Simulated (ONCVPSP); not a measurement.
**Hardness and transferability of assorted potentials**

Generated with ld1.x 7.5 (TM, RRKJ, ultrasoft, PAW), atompaw 4.2 or ONCVPSP 4.0.1. The cutoff is in Ry: for ld1.x and atompaw files where the sum of valence levels is converged to 10 mRy in a Bessel basis, for ONCV files where the hardest occupied wave has 1 mHa per electron of residual kinetic energy. The error is the largest all-electron minus pseudo excitation energy over each file’s own four to seven test configurations (ionisations up to +4, promotions, holes and added fractions of an electron), all of which were solved. The labels leave out finer settings (local radius, basis sizes, second energies), which also bear on the numbers. Spin-polarised tests are not counted. The rows are a selection from randomly drawn settings: files with unsolved tests, undetermined cutoffs or missed reference levels are left out.

A true bound ghost makes a file unfit for plane-wave use even where its test errors are small: the radial tests pick states by their node count and pass the ghost by.

```tsv
element	potential	cutoff (Ry)	largest error (meV)	bound ghosts
Si	ONCV, LDA (Perdew-Wang 92), scalar-relativistic, rc 1.05/0.90 (sp), local smoothed, core correction no, reference 2s2 2p6 3s2 3p2, qcut 11.6/15.9, projectors 2/2	198	+2.5	none
Mo	ONCV, PBE, scalar-relativistic, rc 1.05/1.75/2.50 (spd), local smoothed, core correction no, reference 4s2 4p6 4d5, qcut 5.7/9.6/5.3, projectors 2/2/2	262	+91	none
I	ONCV, PBE, scalar-relativistic, rc 1.20/1.20/1.50 (spd), local smoothed, core correction yes, reference 4s2 4p6 4d10 5s2 5p5, qcut 9.9/14.4/11.7, projectors 2/3/1	118	-14	none
No	ONCV, PBE, scalar-relativistic, rc 3.10/4.00/3.45 (spd), local smoothed, core correction yes, reference 6d1 7s1.75 7p0.25, qcut 1.7/2.4/4, projectors 3/2/1	13	-264	d
```

Q: Fill in the row for Ac: ONCV, PBEsol, scalar-relativistic, rc 3.00/3.35/3.90/2.95 (spdf), local smoothed, core correction no, reference 6s2 6p6 6d1.5 7s1.5, qcut 4.6/3.9/3.6/3.8, projectors 2/2/3/1.

A: cutoff 14 Ry, largest error -4.0 meV, bound ghosts: none.

Q: Fill in the row for K: ONCV, PBE, scalar-relativistic, rc 1.35/2.80/2.80 (spd), local smoothed, core correction no, reference 3s2 3p6 4p1, qcut 5/4.7/3.1, projectors 1/2/1.

A: cutoff 111 Ry, largest error +261 meV, bound ghosts: none.

Q: Fill in the row for Ar: ONCV, PBEsol, scalar-relativistic, rc 1.20/1.05 (sp), local smoothed, core correction yes, reference 3s2 3p4, qcut 5.3/7.5, projectors 1/2.

A: cutoff 70 Ry, largest error +102 meV, bound ghosts: s.

Time and hardware: 7 timed runs behind this took 1.8 to 9.2 s of wall time each (median 5 s), on one thread (processor not recorded).
